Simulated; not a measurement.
All-electron atom: the rutherfordium ion Rf5+ in [Rn] 5f13. Calculated with a radial shooting solver on a logarithmic mesh with Libxc functionals: scalar-relativistic Kohn-Sham, LDA (Slater exchange, VWN5 correlation), spin-polarised, spherical densities, finite nucleus; open shells are filled with parallel spins first (spin-orbit coupling, left out, can overturn this in heavy ions); Fermi nuclear charge, rms radius 5.95 fm (estimated from 0.836 A^(1/3) + 0.57 fm).

Normalised radial functions P(r) = r R(r), r in bohr:

```
   r/bohr * 6p up, o 5f down, + 6d down (the largest magnitude, 1.1, reaches the edge; | marks zero, & curves that meet)
 0.001181                             &
 0.001601                             &
 0.002153                             &
 0.002894                             &
 0.003922                             &*
 0.005274                             &*
 0.007147                             & *
 0.009609                             &  *
  0.01292                             &  *
  0.01751                             o+  *
  0.02354                             o+   *
   0.0319                             o + *
  0.04289                             |o*+
  0.05767                           * | o +
  0.07816                       *     |    &
   0.1051                       *     |  +     o
   0.1424                            +*            o
   0.1915                       +     |       *      o
   0.2574                       +     |       *  o
   0.3489                         *  o|+
   0.4691             o  *            |        +
   0.6357  o                    *     |        +
   0.8547  o                         +|           *
    1.149         o     +             |                       *
    1.557        +         o          |                     *
    2.094           +            o    |          *
    2.838                   +        o|  *
    3.815                          +  o*
    5.129                            +&
```

6p up: eigenvalue -88.358 eV, 4 radial nodes at r = 0.0504, 0.143, 0.322, 0.705 bohr, <r> = 1.38 bohr, 90 % of the charge inside 1.97 bohr. 5f down: eigenvalue -75.383 eV, 1 radial node at r = 0.343 bohr, <r> = 0.907 bohr, 90 % of the charge inside 1.40 bohr. 6d down (empty): eigenvalue -49.629 eV, 3 radial nodes at r = 0.131, 0.339, 0.827 bohr, <r> = 1.87 bohr, 90 % of the charge inside 2.71 bohr.

Cost: the run behind this needed 0.37 s (wall time) on one thread (processor not recorded).
